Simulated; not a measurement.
Reading a saddle point

A first-order saddle point of C4H12OSi, closed shell, PBE0-D4/def2-TZVP, with one imaginary mode of 629i cm⁻¹:

Si1  (-1.726, -0.299, 0.801)
C2  (0.318, -0.500, 1.230)
H3  (-2.452, 0.960, 1.129)
H4  (-2.334, -1.403, 0.005)
H5  (-1.854, -0.951, 2.171)
O6  (-1.185, 0.532, -0.780)
C7  (0.088, 0.318, -0.638)
C8  (0.932, 1.552, -0.476)
C9  (0.672, -0.801, -1.458)
H10  (1.350, -0.376, 0.902)
H11  (0.236, 0.088, 2.150)
H12  (0.209, -1.565, 1.450)
H13  (0.547, 2.178, 0.328)
H14  (1.989, 1.341, -0.320)
H15  (0.816, 2.113, -1.410)
H16  (0.598, -0.475, -2.501)
H17  (1.717, -1.006, -1.228)
H18  (0.077, -1.707, -1.355)
(Å)

Basis: def2-TZVPP and def2-QZVPP; cores frozen in the correlated methods. Extrapolation: Hartree–Fock as exp(−7.88 √X), correlation as X^−2.97.

Question: Which contacts change along the imaginary mode, and what lies on either side? (A judgement: the text doesn't fix the answer.)

Answer: The calculation gives: The step is CH₆Si ([CH3][SiH3]) + C₃H₆O (CC(C)=O) → C₄H₁₂OSi (CC(C)(C)O[SiH3]), with the molecules in contact on both sides. Shortening one way: Si1–O6, C2–C7; lengthening the same way: Si1–C2.
| pair | one side (Å) | saddle (Å) | other side (Å) |
| --- | --- | --- | --- |
| Si1–O6 | 3.52 | 1.87 | 1.64 |
| C2–C7 | 4.09 | 2.05 | 1.52 |
| Si1–C2 | 1.87 | 2.10 | 3.14 |

Question: Which side is lower, and how far does the saddle lie above each? (To be estimated.)

Answer: Computed: The side with Si1–O6, C2–C7 short is lower by 115.9 kJ/mol; the saddle lies 355.7 kJ/mol above it and 239.8 kJ/mol above the other (CCSD(T) at an estimated basis limit (MP2 extrapolated from triple and quadruple zeta, plus CCSD(T) − MP2 in triple zeta); electronic energies).

No T1 diagnostic of these runs exceeds 0.014.

Labels in which every atom is bracketed show which atoms are joined, not bond orders.

For scale, one of the runs: CCSD(T)/def2-TZVPP, 365 basis functions, launched by `dft run in.yaml --threads 4 --pin off --events-out ev --progress --plain --max-ram 46080MiB --backend cuda --devices 0, --max-vram 37GiB`. Hardware: 4 CPU threads of an AMD EPYC 7R13 and a share of one NVIDIA H100, shared host. Wall time 8.5 s; peak host memory 0.85 GiB.
